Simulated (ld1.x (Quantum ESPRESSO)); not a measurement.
# An all-electron radial function and its pseudo partner (Np (Z = 93))

Columns: radius, all-electron u(r) and pseudo u(r) of the 6p shell (level -30.17 eV) of neptunium in the configuration [Xe] 4f14 5d10 5f4 6s2 6p6 6d1 7s1 7p0; PBE, scalar-relativistic, RRKJ scheme, ld1.x (Quantum ESPRESSO) 7.5.

```json
{"r (bohr)": "0.183", "all-electron": "0.0903", "pseudo": "0.0276"}
{"r (bohr)": "0.366", "all-electron": "0.0666", "pseudo": "0.1065"}
{"r (bohr)": "0.549", "all-electron": "-0.4518", "pseudo": "0.2253"}
{"r (bohr)": "0.732", "all-electron": "-0.3164", "pseudo": "0.3674"}
{"r (bohr)": "0.915", "all-electron": "0.1181", "pseudo": "0.5137"}
{"r (bohr)": "1.098", "all-electron": "0.5141", "pseudo": "0.6454"}
{"r (bohr)": "1.281", "all-electron": "0.7645", "pseudo": "0.7472"}
{"r (bohr)": "1.464", "all-electron": "0.8760", "pseudo": "0.8090"}
{"r (bohr)": "1.647", "all-electron": "0.8867", "pseudo": "0.8272"}
{"r (bohr)": "1.830", "all-electron": "0.8355", "pseudo": "0.8046"}
{"r (bohr)": "2.013", "all-electron": "0.7518", "pseudo": "0.7485"}
{"r (bohr)": "2.196", "all-electron": "0.6556", "pseudo": "0.6696"}
{"r (bohr)": "2.379", "all-electron": "0.5591", "pseudo": "0.5790"}
{"r (bohr)": "2.562", "all-electron": "0.4691", "pseudo": "0.4870"}
{"r (bohr)": "2.745", "all-electron": "0.3889", "pseudo": "0.4011"}
{"r (bohr)": "2.928", "all-electron": "0.3193", "pseudo": "0.3258"}
{"r (bohr)": "3.111", "all-electron": "0.2602", "pseudo": "0.2628"}
{"r (bohr)": "3.294", "all-electron": "0.2107", "pseudo": "0.2114"}
{"r (bohr)": "3.477", "all-electron": "0.1699", "pseudo": "0.1700"}
{"r (bohr)": "3.660", "all-electron": "0.1364", "pseudo": "0.1364"}
{"r (bohr)": "3.843", "all-electron": "0.1090", "pseudo": "0.1090"}
{"r (bohr)": "4.026", "all-electron": "0.0869", "pseudo": "0.0869"}
{"r (bohr)": "4.209", "all-electron": "0.0690", "pseudo": "0.0690"}
{"r (bohr)": "4.392", "all-electron": "0.0547", "pseudo": "0.0547"}
{"r (bohr)": "4.575", "all-electron": "0.0433", "pseudo": "0.0433"}
{"r (bohr)": "4.758", "all-electron": "0.0341", "pseudo": "0.0341"}
```

Q: How many radial nodes do the two functions have?

A: The all-electron 6p function has n − l − 1 = 4 (the table is too coarse to show those close to the nucleus); the pseudo-wave has 0, since the states of the same l below it are removed with the core.

Q: At about which radius was the pseudo-wave matched?

A: 3.66 bohr. The columns agree to 0.0005 from 3.48 bohr on; several derivatives are matched, so the curves merge somewhat inside the radius.

Q: Is the pseudo-wave norm-conserving?

A: Yes: the RRKJ scheme keeps the norm inside the radius equal to the all-electron one, which fixes the energy derivative of the logarithmic derivative at the level.

Timing: the run behind this took 2.1 s (wall time) on one thread (processor not recorded).
